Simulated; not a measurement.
Correlation energies from several functionals, in hartree. Species: Kr3+ [Ar] 3d10 4s2 4p3; Bh [Rn] 5f14 6d5 7s2; Ca+ [Ar] 4s1. All-electron calculation, non-relativistic Kohn-Sham, PBE, spin-polarised, spherical densities, point nucleus. Program: a radial shooting solver on a logarithmic mesh with Libxc functionals. Every spin shell is full or empty, so the densities are truly spherical. Functionals are evaluated on that one density, not self-consistently.

[
 {"functional": "PW92", "Kr3+": "-3.0856", "Bh": "-11.543", "Ca+": "-1.5363"},
 {"functional": "PZ", "Kr3+": "-3.0796", "Bh": "-11.554", "Ca+": "-1.5333"},
 {"functional": "Wigner", "Kr3+": "-1.6971", "Bh": "-5.7123", "Ca+": "-0.95834"},
 {"functional": "Chachiyo", "Kr3+": "-3.0401", "Bh": "-11.424", "Ca+": "-1.5099"},
 {"functional": "PBEsol", "Kr3+": "-1.8655", "Bh": "-7.7625", "Ca+": "-0.87109"},
 {"functional": "LYP", "Kr3+": "-1.6224", "Bh": "-5.9078", "Ca+": "-0.80439"},
 {"functional": "P86", "Kr3+": "-1.8552", "Bh": "-7.8097", "Ca+": "-0.85628"},
 {"functional": "PW91", "Kr3+": "-1.7747", "Bh": "-7.4601", "Ca+": "-0.82171"},
 {"functional": "AM05", "Kr3+": "-2.8541", "Bh": "-10.947", "Ca+": "-1.3979"},
 {"functional": "OP (B88)", "Kr3+": "-1.5618", "Bh": "-5.8187", "Ca+": "-0.77471"},
 {"functional": "TPSS", "Kr3+": "-1.6322", "Bh": "-6.9725", "Ca+": "-0.75220"},
 {"functional": "revTPSS", "Kr3+": "-1.6551", "Bh": "-7.0227", "Ca+": "-0.76897"},
 {"functional": "r2SCAN", "Kr3+": "-1.6469", "Bh": "-7.0528", "Ca+": "-0.75062"},
 {"functional": "B95", "Kr3+": "-1.9797", "Bh": "-8.7275", "Ca+": "-0.88750"}
]

Timing: 3 timed runs behind this took 0.22 to 0.52 s of wall time each, on one thread (processor not recorded).
